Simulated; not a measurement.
Pu III, configuration [Rn] 5f5.5 6d0.5 (fractional occupations, a model configuration).

Calculated with a radial shooting solver on a logarithmic mesh with Libxc functionals: scalar-relativistic Kohn-Sham, PBE, spin-unpolarised, spherical densities, point nucleus.

Energy parts (Ry):
| part | energy |
|---|---|
| total | -59140.6789 |
| kinetic | 70326.9863 |
| electron-nucleus | -150330.2290 |
| Hartree | 21843.4500 |
| exchange-correlation | -980.8863 |

Orbitals (lengths in bohr, moments of r in powers of bohr; <r^-3> diverges for s and p1/2):
orbital  occ.  eigenvalue (Ry)      <r>   <1/r>  <r^-3>
1s          2        -8998.139  0.01320   128.1       -
2s          2        -1697.135  0.05542   30.17       -
2p          6        -1397.917  0.05200   24.83   52130
3s          2        -432.2301   0.1431   11.09       -
3p          6        -349.6682   0.1479   9.597   12750
3d         10        -280.7568   0.1347   8.882    1388
4s          2        -112.2880   0.3091   4.845       -
4p          6        -85.36333   0.3340   4.233    3391
4d         10        -59.19379   0.3462   3.824   337.9
4f         14        -31.75359   0.3404   3.483   76.22
5s          2        -25.93667   0.6389   2.200       -
5p          6        -17.52946   0.7207   1.890   822.1
5d         10         -8.92250   0.8425   1.573   67.27
5f        5.5         -1.24002    1.349  0.9958   6.776
6s          2         -4.70071    1.410  0.9360       -
6p          6         -2.71485    1.748  0.7373   128.9
6d        0.5         -1.01269    2.730  0.4625   5.075

The highest occupied level is 6d at -13.778 eV. The density falls to 0.001 e/bohr^3 at r = 3.87 bohr.

Time and hardware: the calculation behind this took 0.2 s (wall time) on one thread (processor not recorded).
